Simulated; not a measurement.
Consider the ligand exchange at the Si–S bond: `C=C[SiH2]S[SiH3]` + `N[SiH](Cl)Cl` → `C=C[SiH2]N[SiH](Cl)Cl` + `[SiH3]S`.

Isolated molecules relaxed with PBE0-D4/def2-TZVP; ΔE leaves out vibrations. CBS: MP2 limit from def2 TZ/QZ plus the TZ coupled-cluster correction, frozen cores. Each species was taken in one conformer, which may not be the lowest.

```json
{"species": "`C=C[SiH2]S[SiH3]`", "CCSD(T)/CBS(def2) energy (Eh)": "-1056.87903"}
{"species": "`N[SiH](Cl)Cl`", "CCSD(T)/CBS(def2) energy (Eh)": "-1265.28357"}
{"species": "`C=C[SiH2]N[SiH](Cl)Cl`", "CCSD(T)/CBS(def2) energy (Eh)": "-1632.88592"}
{"species": "`[SiH3]S`", "CCSD(T)/CBS(def2) energy (Eh)": "-689.27336"}
```

Q: Work out ΔE.

A: ΔE = (-1632.88592) + (-689.27336) − (-1056.87903) − (-1265.28357) = 0.00332 Eh = +2.1 kcal/mol.

Largest T1 diagnostic among the species: 0.012.

The D4 term adds −1.0 kcal/mol with B3LYP and −0.7 kcal/mol with PBE0; it sums over pairs of atoms, weighted by their polarisabilities, and B3LYP, whose exchange is more repulsive, gets the larger term.

B3LYP here is the variant with VWN-RPA as its local correlation; programs differ in this.

Wall times of runs on species here: PBE0-D4/def2-TZVP vibrational analysis (2 runs), 28 to 90 s each. They ran on 2 threads of AMD EPYC 7R13 (where recorded). Some shared hosts; development build.
